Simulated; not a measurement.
Species: Rf4+. Configuration: [Hg] 5f14 6p4 7s2 (not the ground configuration).

All-electron calculation, scalar-relativistic Kohn-Sham, exchange-only PBE, spin-unpolarised, spherical densities, point nucleus. Program: a radial shooting solver on a logarithmic mesh with Libxc functionals.

Energy parts (hartree):
part                    energy
total              -38512.7192
kinetic             48605.1972
electron-nucleus  -100382.0323
Hartree             13849.2085
exchange             -585.0926

Orbitals (lengths in bohr, moments of r in powers of bohr):
| orbital | occ. | eigenvalue (hartree) | <r> |
|---|---|---|---|
| 1s | 2 | -5819.918 | 0.01119 |
| 2s | 2 | -1145.094 | 0.04696 |
| 2p | 6 | -898.8107 | 0.04577 |
| 3s | 2 | -301.2729 | 0.1218 |
| 3p | 6 | -234.8425 | 0.1295 |
| 3d | 10 | -188.7701 | 0.1187 |
| 4s | 2 | -83.38414 | 0.2609 |
| 4p | 6 | -61.85484 | 0.2876 |
| 4d | 10 | -44.29468 | 0.2969 |
| 4f | 14 | -26.99975 | 0.2851 |
| 5s | 2 | -21.09894 | 0.5241 |
| 5p | 6 | -14.12208 | 0.5999 |
| 5d | 10 | -7.98845 | 0.6880 |
| 5f | 14 | -2.38420 | 0.9152 |
| 6s | 2 | -4.58474 | 1.123 |
| 6p | 4 | -2.88119 | 1.393 |
| 6d | 0 | -1.49385 | 1.927 |
| 6f | 0 | -0.65683 | 3.524 |
| 7s | 2 | -1.44414 | 2.493 |
| 7p | 0 | -1.04604 | 3.116 |

The highest occupied level is 7s at -39.297 eV. The configuration is held as typed, so some empty levels lie below it. Summed over all electrons, <r^2> = 50.94 bohr^2, which gives a Langevin (diamagnetic) susceptibility term of -40.3 x 10^-6 cm^3/mol.

Timing: the calculation behind this took 0.28 s of wall time on one thread (processor not recorded).
